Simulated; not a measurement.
`CNB(C)N` + HCl → `CNB(C)Cl` + NH₃  (ligand exchange at a B–N bond)

Gas-phase electronic energies from the program, PBE0-D4/def2-TZVP geometries. CBS: MP2 limit from def2 TZ/QZ plus the TZ coupled-cluster correction, frozen cores. This one scheme is used for every species. Functionals use def2-TZVPP. One conformer a species, not always the lowest.

`CNB(C)N`:

Z-matrix (Å, degrees):
```
C
N 1 1.439
H 1 1.090 2 109.7
H 1 1.097 2 112.3 3 -119.3
H 1 1.097 2 112.2 3 119.2
B 2 1.416 1 127.1 3 0.4
H 2 1.007 1 113.7 3 -179.8
N 6 1.418 2 119.5 1 179.9
C 6 1.582 2 121.1 1 -0.1
H 8 1.005 6 124.5 2 0.0
H 8 1.003 6 122.0 2 180.0
H 9 1.095 6 111.6 2 59.6
H 9 1.093 6 112.3 2 -180.0
H 9 1.095 6 111.7 2 -59.5
```

HCl:

```xyz
2

Cl    0.027   -0.446    0.458
H    -0.027    0.446   -0.458
```

`CNB(C)Cl`:

Z-matrix (Å, degrees):
```
C
N 1 1.444
H 1 1.088 2 109.4
H 1 1.094 2 111.3 3 119.6
H 1 1.094 2 111.3 3 -119.6
B 2 1.389 1 129.4 3 0.4
H 2 1.008 1 114.1 3 -179.7
Cl 6 1.788 2 118.9 1 -0.0
C 6 1.565 2 122.8 1 180.0
H 9 1.093 6 113.2 2 0.2
H 9 1.094 6 110.5 2 121.6
H 9 1.094 6 110.5 2 -121.2
```

NH₃:

Cartesian coordinates in Å:
```
N 0.041 -0.122 -0.251
H 0.630 0.692 -0.129
H -0.917 0.184 -0.134
H 0.246 -0.754 0.514
```

```
         level  ΔE (kJ/mol)
     r2SCAN-D4        -16.4
       PBE0-D4        -15.3
 HF/def2-TZVPP        -10.9
MP2/def2-TZVPP        -18.1
```

What does CCSD(T)/CBS give? (Estimate.)

The calculation gave: -15.7 kJ/mol. The listed levels differ from it by -0.7, 0.4, 4.8, -2.4 kJ/mol.

Largest T1 diagnostic among the species: 0.011.

In def2-TZVPP, CCSD(T) changes the Hartree–Fock value by −3.4 kJ/mol (the triples alone add −2.1 kJ/mol) and MP2 changes it by −7.2 kJ/mol.

CCSD(T)/CBS has its own doubt, a few kJ/mol and more with outer-core shells, so smaller differences from it don't rank the levels.

Wall-clock times of runs on species here (2 to 14 atoms): PBE0-D4/def2-TZVPP single point (4 runs), 0.2 to 3.1 s each; r2SCAN-D4/def2-TZVPP single point (4 runs), 0.6 to 5 s each; PBE0-D4/def2-TZVP vibrational analysis (3 runs), 1.5 s to 2.7 min each; PBE0-D4/def2-TZVP relaxation (4 runs), 0.65 to 28 s each; CCSD(T)/def2-TZVPP single point (4 runs), 0.25 s to 3.6 min each. They ran on 2 to 4 threads of various AMD EPYC and Arm Neoverse processors (where recorded). Some hosts were shared, so the times are rough. The program was a development build.
